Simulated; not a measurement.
Saddle point of CH$_{4}$BF$_{3}$O, closed shell (BF₃ ([F][B]([F])[F]) + CH₄O ([CH3][OH]) → CH₃BF₂O ([CH3][O][B]([F])[F]) + HF; bonds formed: F2–H5; dative contacts that become bonds: B1–O6; bonds broken: B1–F2, H5–O6), PBE0-D4/def2-TZVP structure:

```xyz
10
angstrom
B -0.1119 -1.2044 -0.0002
F 0.8736 -1.2474 -1.3697
F -1.0597 -2.1140 -0.1835
F 0.6744 -1.3076 1.0714
H 0.3913 -0.2580 -1.3039
O -0.4519 0.1640 -0.4327
C -0.1310 1.2764 0.3994
H -0.7765 1.2635 1.2781
H -0.3212 2.1810 -0.1759
H 0.9131 1.2462 0.7170
```

Energies are electronic, without zero-point energy. Barriers and step energies count from the start structure reached by relaxing down the imaginary mode; all methods use the PBE0-D4 structures, on which another method's saddle can fall below an end. Program: an electronic-structure code. Basis: def2-TZVPP, with def2-QZVPP for the basis limit. Cores are frozen in the correlated methods. B3LYP uses VWN-RPA correlation. Extrapolation: Hartree–Fock as exp(−7.88 √X), correlation as X^−2.97.

```csv
method,barrier (eV),step energy (eV)
SPW92,0.841,0.482
PBE-D4,0.981,0.279
BLYP-D4,1.070,0.196
r2SCAN-D4,1.121,0.415
B97M-V,1.266,0.390
PBE0-D4,1.135,0.346
B3LYP-D4,1.184,0.268
r2SCAN0-D4,1.219,0.438
BHLYP-D4,1.361,0.353
CAM-B3LYP-D4,?,0.348
wB97X-V,1.200,0.395
wB97M-V,?,0.400
B2PLYP,1.208,0.305
PBE-QIDH,1.221,0.396
RPA on PBE,1.202,0.384
HF,?,0.305
MP2,1.190,0.358
CCSD,1.318,0.381
CCSD(T),1.242,0.385
```

(1) Fill in the withheld barriers. (Judge from chemistry; the value comes from the calculation.)

The T1 diagnostic stays at or below 0.012.

## Answers

(1) The calculation gives: wB97M-V 1.189; HF 1.660; CAM-B3LYP-D4 1.196 eV. Each is the energy of the saddle less that of the start structure, by the same method.

For comparison, the barrier by CCSD(T) at an estimated basis limit (MP2 extrapolated from triple and quadruple zeta, plus CCSD(T) − MP2 in triple zeta) is 1.255 eV.

The step is the kind of ligand exchange by which a precursor binds to a hydroxyl group, or is hydrolysed, in atomic layer deposition of oxides.

Labels in which every atom is bracketed show which atoms are joined, not bond orders.

For scale, one of the runs: CCSD(T)/def2-TZVPP, 242 basis functions, launched by `dft run in.yaml --threads 8 --pin off --events-out ev --progress --plain --max-ram 19148MiB`. Hardware: 8 CPU threads of an Arm Neoverse V1, shared host. Wall time 2.1 min; peak host memory 5.5 GiB.
